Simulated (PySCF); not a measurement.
# Radial density of Ac³⁺ (actinium, charge +3)

BHandHLYP, [Rn], closed-shell 1S. All numbers are calculated (PySCF 2.14, the spin-free X2C one-electron Hamiltonian (Gaussian nucleus), in ANO-RCC-VTZP (9s8p6d4f2g1h, 120 functions)).

```
r (bohr)  4πr²ρ (e/bohr)
  0.0186           111.1
  0.0314           150.4
  0.0527           164.8
  0.0887           140.1
   0.149           149.5
   0.251           104.2
   0.422           79.48
   0.710           34.64
    1.19           13.50
    2.01           5.230
    3.38          0.3675
    5.68       0.0003845
    9.56       1.356e-05
```

Densities and radii are taken from the X2C orbitals without a picture-change correction, which distorts them close to the nucleus.

Spin-orbit coupling, which splits the p, d and f shells strongly at this Z, is absent.
